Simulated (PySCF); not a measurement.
Job file and geometry (Å, from GFN2-xTB) of an NMR shielding run on SMILES F[CH2][GeH2][F], CH$_{4}$F$_{2}$Ge, GIAO PBE0/pcSseg-1 NMR shielding, non-relativistic, gas phase (PySCF 2.14.0, density-fitted response routines); density fitting, a coarse starting grid and PySCF grid level 2 are the driver's defaults:

```
$ OMP_NUM_THREADS=1 python probes_run.py task.json out

{"job": {"kind": "nmr", "xc": "PBE0", "basis": "pcSseg-1"}, "charge": 0, "multiplicity": 1}
F      1.736870     0.026341     1.056688
C      1.029460     0.165032    -0.113284
Ge    -0.909633    -0.168174     0.200057
F     -1.564382     0.085217    -1.402383
H      1.445073    -0.549215    -0.831034
H      1.203237     1.181718    -0.479779
H     -1.631761     0.853516     1.032032
H     -1.299808    -1.585023     0.513139
```

Task: Write the output of this run.

Result: 
```
coarse grid: 33088 points
cycle   1  E = -2316.3500346137  dE = -4.746e-01  |g| = 1.102e+00  |ddm| = 2.507e+00
cycle   2  E = -2316.1725168136  dE =  1.775e-01  |g| = 1.533e+00  |ddm| = 1.376e+00
cycle   3  E = -2316.4651828342  dE = -2.927e-01  |g| = 2.110e-01  |ddm| = 9.491e-01
cycle   4  E = -2316.4711079887  dE = -5.925e-03  |g| = 6.660e-02  |ddm| = 1.394e-01
cycle   5  E = -2316.4715839468  dE = -4.760e-04  |g| = 1.041e-02  |ddm| = 3.798e-02
cycle   6  E = -2316.4715972265  dE = -1.328e-05  |g| = 4.406e-03  |ddm| = 6.929e-03
cycle   7  E = -2316.4715996591  dE = -2.433e-06  |g| = 5.199e-04  |ddm| = 2.216e-03
final grid: 68944 points
cycle   8  E = -2316.4715093346  dE = -1.351e-09  |g| = 6.515e-04  |ddm| = 8.915e-04
cycle   9  E = -2316.4715092632  dE =  7.141e-08  |g| = 9.068e-04  |ddm| = 1.018e-03
cycle  10  E = -2316.4715094204  dE = -1.572e-07  |g| = 7.435e-05  |ddm| = 5.632e-04
cycle  11  E = -2316.4715094212  dE = -8.749e-10  |g| = 1.413e-05  |ddm| = 5.285e-05
converged SCF energy = -2316.4715094212

GIAO shielding tensors (ppm)
atom      isotropic    diamagn.    paramagn.     s11        s22        s33       span
  0 F      474.145     471.986       2.159    423.800    490.556    508.078     84.278
  1 C      106.350     246.644    -140.295     56.054     82.051    180.945    124.890
  2 Ge    1329.772    2753.953   -1424.181   1226.677   1305.463   1457.177    230.500
  3 F      433.866     475.750     -41.884    390.765    437.088    473.745     82.980
  4 H       26.202      28.777      -2.575     21.965     26.988     29.653      7.688
  5 H       26.205      28.780      -2.575     21.959     27.000     29.656      7.696
  6 H       26.147      27.567      -1.419     19.958     21.574     36.911     16.953
  7 H       26.145      27.561      -1.416     19.956     21.564     36.915     16.959
```

Relativistic effects, spin–orbit coupling among them, are left out; they matter for Ge and for the light atoms bonded to it.

Size and cost of the density-fitted run: 112 basis functions, 7.1 s wall time on 1 thread of an Arm Neoverse V2, shared host; peak memory 0.53 GiB.
